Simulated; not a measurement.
`B[Si](B)(C)[SiH3]` + `OB1CO1` → `BOB1CO1` + `B[SiH](C)[SiH3]` at 400 K and 1 bar (cleavage of the B–Si bond).

Calculated with an electronic-structure code (gas phase, PBE0-D4/def2-TZVP geometries, no zero-point term in ΔE). CBS: MP2 limit from def2 TZ/QZ plus the TZ coupled-cluster correction, frozen cores. Each species was taken in one conformer, which may not be the lowest. Close contacts that the SMILES don't draw, and that count in the energies: H···B 1.31 Å in `B[Si](B)(C)[SiH3]`.

```json
{"species": "`B[Si](B)(C)[SiH3]`", "CCSD(T)/CBS energy (Eh)": "-671.76307", "H − E (kJ/mol)": "321.1", "S (J/(mol·K))": "427.0"}
{"species": "`OB1CO1`", "CCSD(T)/CBS energy (Eh)": "-215.03899", "H − E (kJ/mol)": "149.6", "S (J/(mol·K))": "292.7"}
{"species": "`BOB1CO1`", "CCSD(T)/CBS energy (Eh)": "-240.45540", "H − E (kJ/mol)": "185.7", "S (J/(mol·K))": "349.6"}
{"species": "`B[SiH](C)[SiH3]`", "CCSD(T)/CBS energy (Eh)": "-646.38404", "H − E (kJ/mol)": "276.9", "S (J/(mol·K))": "414.8"}
```

H − E and S are ideal-gas, rigid-rotor, harmonic terms from PBE0-D4/def2-TZVP, for one conformer and one mirror image of each species. 1 Eh = 2625.50 kJ/mol, R = 8.31446 J/(mol·K).

Task: By hand: ΔE, ΔH, ΔS and ΔG.

Result: ΔE = (-240.45540) + (-646.38404) − (-671.76307) − (-215.03899) = -0.03738 Eh = -98.1 kJ/mol. Δ(H − E) = 185.7 + 276.9 − 321.1 − 149.6 = -8.1, so ΔH = -106.2 kJ/mol. ΔS = 349.6 + 414.8 − 427.0 − 292.7 = 44.7 J/(mol·K). ΔG = -106.2 − 400 × (44.7)/1000 = -124.1 kJ/mol.

Task: By hand: the equilibrium constant, and the temperature at which ΔG would vanish if ΔH and ΔS stayed fixed.

Result: log₁₀ K = −ΔG/(RT ln 10) = 16.2. ΔH and −TΔS have one sign here, so there is no such temperature.

ΔH outweighs TΔS. A doubt of 5 kJ/mol in ΔE shifts log₁₀ K by 0.7 here. Other conformers and mirror images would add mixing entropy, several J/(mol·K) or more a flexible species. Modes under 60 cm⁻¹, often nearly free rotors, make the harmonic entropy too high. These are equilibria of isolated gas molecules and say nothing of rates. Largest T1 diagnostic: 0.015 (customary marks: 0.02 for closed shells, 0.045 for open ones).

Wall times of runs on species here (7 to 15 atoms): PBE0-D4/def2-TZVP relaxation (4 runs), 15 s to 3.1 min each; PBE0-D4/def2-TZVP vibrational analysis (4 runs), 60 s to 3.2 min each. They ran on 2 to 4 threads of Arm Neoverse V1 or Intel Xeon at 2.6 GHz (where recorded). Some hosts were shared, so the times are rough. The program was a development build.
